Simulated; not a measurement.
Values are calculated unless marked as measured or tabulated.
The caesium ion Cs+, 54 electrons, occupied as [Xe] (the NIST ground configuration). Code: a radial shooting solver on a logarithmic mesh with Libxc functionals. Model: scalar-relativistic Kohn-Sham, RPBE, spin-unpolarised, spherical densities, finite nucleus; Fermi nuclear charge, rms radius 4.8041 fm.

X-ray form factor f0, the Fourier transform of the density (f0(0) = 54):

sin(theta)/lambda (1/angstrom),f0 (electrons)
0.05,53.090
0.1,50.655
0.15,47.379
0.2,43.935
0.25,40.733
0.3,37.908
0.4,33.235
0.5,29.382
0.6,26.075
0.8,21.067
1,17.881
1.25,15.152
1.5,12.813
2,8.857

The calculation behind this needed 0.09 s of wall time on one thread (processor not recorded).
